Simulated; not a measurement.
The numbers below are computed, except where a source is named.
K1.75+, 17.25 electrons, occupied as [Ne] 3s2 3p(up 2.75, down 2.5) (fractional occupations, a model configuration). Level of theory: scalar-relativistic Kohn-Sham, PBE, spin-polarised, spherical densities, point nucleus (a radial shooting solver on a logarithmic mesh with Libxc functionals).

X-ray form factor f0, the Fourier transform of the density (f0(0) = 17.25):

sin(theta)/lambda (1/angstrom)  f0 (electrons)
0.05                                    16.953
0.1                                     16.123
0.15                                    14.924
0.2                                     13.557
0.25                                    12.200
0.3                                     10.975
0.4                                      9.102
0.5                                      7.911
0.6                                      7.125
0.8                                      5.944
1                                        4.843
1.25                                     3.624
1.5                                      2.720
2                                        1.751

The calculation behind this took 0.16 s of wall time on one thread (processor not recorded).
